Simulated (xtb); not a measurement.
xtb input (GFN1-xTB):

```bash
xtb mol.xyz --gfn 1 --sp --chrg 1 --uhf 0
```
mol.xyz:
```
13

C     -2.42956915     0.23161949    -0.22362836
C     -1.02485410     0.41971847     0.35357583
C     -0.01323258    -0.33430258    -0.50003007
S      1.66925762    -0.19644793     0.26799349
H     -2.72075701    -0.81937018    -0.22368972
H     -3.15000360     0.77896397     0.38257465
H     -2.49480775     0.60946303    -1.24472208
H     -0.77171117     1.48264684     0.37504922
H     -0.99174765     0.05270141     1.38202476
H      0.06069889     0.03953640    -1.51904958
H     -0.19531939    -1.40974798    -0.51169328
H      1.90783705     1.11569498     0.04633173
H      2.45362390    -0.60893391    -0.75422594
```

End of the output:

```
         :::::::::::::::::::::::::::::::::::::::::::::::::::::
         ::                     SUMMARY                     ::
         :::::::::::::::::::::::::::::::::::::::::::::::::::::
         :: total energy             -14.419495122060 Eh    ::
         :: gradient norm              0.024726970563 Eh/a0 ::
         :: HOMO-LUMO gap              4.704740282854 eV    ::
         ::.................................................::
         :: SCC energy               -14.578727259027 Eh    ::
         :: -> electrostatic           0.121899937691 Eh    ::
         :: repulsion energy           0.163409273040 Eh    ::
         :: dispersion energy         -0.004177136073 Eh    ::
         :: halogen bond corr.         0.000000000000 Eh    ::
         :: add. restraining           0.000000000000 Eh    ::
         :: total charge               1.000000000000 e     ::
         :::::::::::::::::::::::::::::::::::::::::::::::::::::

           -------------------------------------------------
          |                Property Printout                |
           -------------------------------------------------

    * Orbital Energies and Occupations

         #    Occupation            Energy/Eh            Energy/eV
      -------------------------------------------------------------
         1        2.0000           -1.1879887             -32.3268
         2        2.0000           -0.8696078             -23.6632
         3        2.0000           -0.8307129             -22.6048
         4        2.0000           -0.8140809             -22.1523
         5        2.0000           -0.8098961             -22.0384
         6        2.0000           -0.7748703             -21.0853
         7        2.0000           -0.7603183             -20.6893
         8        2.0000           -0.7468130             -20.3218
         9        2.0000           -0.7144421             -19.4410
        10        2.0000           -0.6964009             -18.9500
        11        2.0000           -0.6677678             -18.1709
        12        2.0000           -0.6517523             -17.7351
        13        2.0000           -0.6453513             -17.5609 (HOMO)
        14                         -0.4724553             -12.8562 (LUMO)
        15                         -0.4559215             -12.4063
        16                         -0.4022328             -10.9453
Note: The following floating-point exceptions are signalling: IEEE_DENORMAL
normal termination of xtb
        17                         -0.3538725              -9.6294
        18                         -0.3492392              -9.5033
        19                         -0.3464286              -9.4268
        20                         -0.3328944              -9.0585
        21                         -0.3047811              -8.2935
        22                         -0.2776191              -7.5544
        23                         -0.2724228              -7.4130
        24                         -0.2685641              -7.3080
       ...                                ...                  ...
        39                          0.3100291               8.4363
      -------------------------------------------------------------
                  HL-Gap            0.1728960 Eh            4.7047 eV
             Fermi-level           -0.5589033 Eh          -15.2085 eV

  Mulliken/CM5 charges         n(s)   n(p)   n(d)
     1C    -0.07998 -0.23137   1.011  3.069  0.000
     2C    -0.04406 -0.15450   1.035  3.009  0.000
     3C     0.05164 -0.04549   1.072  2.876  0.000
     4S     0.08554 -0.06470   1.926  3.974  0.014
     5H     0.05600  0.10774   0.944  0.000  0.000
     6H     0.07620  0.12766   0.924  0.000  0.000
     7H     0.05340  0.10511   0.947  0.000  0.000
     8H     0.05078  0.10620   0.949  0.000  0.000
     9H     0.06260  0.11826   0.937  0.000  0.000
    10H     0.07786  0.13419   0.922  0.000  0.000
    11H     0.09335  0.15018   0.907  0.000  0.000
    12H     0.25610  0.32144   0.744  0.000  0.000
    13H     0.26055  0.32529   0.739  0.000  0.000

Wiberg/Mayer (AO) data.
largest (>0.10) Wiberg bond orders for each atom

 ---------------------------------------------------------------------------
     #   Z sym  total        # sym  WBO       # sym  WBO       # sym  WBO
 ---------------------------------------------------------------------------
     1   6 C    3.984 --     2 C    0.997     7 H    0.985     5 H    0.985
                             6 H    0.976
     2   6 C    3.975 --     3 C    1.004     1 C    0.997     8 H    0.977
                             9 H    0.976
     3   6 C    3.854 --     2 C    1.004    10 H    0.977    11 H    0.968
                             4 S    0.872
     4  16 S    2.746 --    12 H    0.916    13 H    0.914     3 C    0.872
     5   1 H    0.997 --     1 C    0.985
     6   1 H    0.995 --     1 C    0.976
     7   1 H    0.997 --     1 C    0.985
     8   1 H    1.001 --     2 C    0.977
     9   1 H    0.999 --     2 C    0.976
    10   1 H    0.999 --     3 C    0.977
    11   1 H    0.998 --     3 C    0.968
    12   1 H    0.940 --     4 S    0.916
    13   1 H    0.935 --     4 S    0.914
 ---------------------------------------------------------------------------

Topologies differ in total number of bonds
Writing topology from bond orders to xtbtopo.mol

 dipole moment from electron density (au)
     X       Y       Z
   1.9932   0.0997  -0.6556  total (Debye):    5.339

           -------------------------------------------------
          | TOTAL ENERGY              -14.419495122060 Eh   |
          | GRADIENT NORM               0.024726970563 Eh/α |
          | HOMO-LUMO GAP               4.704740282854 eV   |
           -------------------------------------------------

------------------------------------------------------------------------
------------------------------------------------------------------------
 total:
 SCF:
```

It need not be the lowest isomer of its formula.
